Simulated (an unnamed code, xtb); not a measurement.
**Isomers of C4H6O4S in order of energy**

8 gas-phase structures of C4H6O4S, from a drawn sample of its isomers (lower ones may exist). Each was relaxed with GFN2-xTB; where two conformers were screened, the lower at r2SCAN-D4/def2-SVP is listed:

A. `C=CS(=O)(=O)CC(=O)O`, a singlet
B. `O=CO[C@@H]1CCS1(=O)=O`, a singlet
C. `O=C(O)C1CS(=O)(=O)C1`, a singlet
D. `COS(=O)(=O)C(C)=C=O`, a singlet
E. `O=S1(=O)OCC=C1CO`, a singlet
F. `O=C(O)[C@@H]1CCS1(=O)=O`, a singlet
G. `C=CC(=O)CS(=O)(=O)O`, a singlet
H. `CS(=O)(=O)[C@@H]1CC(=O)O1`, a singlet

Q: Which do you expect lowest at r2SCAN-D4/def2-SVP, and how would the others follow?

A: Calculated order at r2SCAN-D4/def2-SVP: F (0.0), C (2.1), A (11.8), H (12.2), B (16.8), G (21.1), E (29.9), D (30.1) kcal/mol. Less than 1 kcal/mol parts A and H; E and D, so the order within those pairs means little.

Energies above the lowest of each column, in kcal/mol; the last columns are at PBE-D3(BJ)/def2-SVP geometries and were run for some of them only (a dash: not run or not comparable):

```
structure  GFN2-xTB  HF/STO-3G  r2SCAN-D4/def2-SVP  PBE-D3(BJ)/def2-SVP  CCSD(T)/def2-SVP + ΔMP2/def2-TZVPP
        F       0.0        0.0                 0.0                  0.0                                 0.0
        C       3.9        1.1                 2.1                  2.6                                 0.5
        A      23.1       37.6                11.8                 12.5                                   –
        H      15.6        3.3                12.2                 11.9                                11.2
        B      11.1        2.2                16.8                 15.6                                   –
        G      14.9       61.8                21.1                    –                                   –
        E       6.7       27.4                29.9                    –                                   –
        D      10.7       46.8                30.1                    –                                   –
```

Every level run on F puts it lowest or level with the lowest. Some further structures that were screened fall inside this span and aren't listed. Flexible structures stand in one conformer each, not always the lowest. Frequencies (GFN2-xTB) were run for C, F, H alone. ΔMP2 is the change of the MP2 energy from the smaller to the larger basis.

Over these structures GFN2-xTB departs from r2SCAN-D4/def2-SVP by 8.9 kcal/mol on average once a common shift is removed. The r2SCAN-D4/def2-SVP energy: about 1 s on a shared host. (unnamed code, xtb 6.7.1.)

Hardware used for the timed runs behind this: 4 threads of AMD EPYC 9R45 (Zen 5). The machines were shared with other jobs. The unnamed code was a development build.
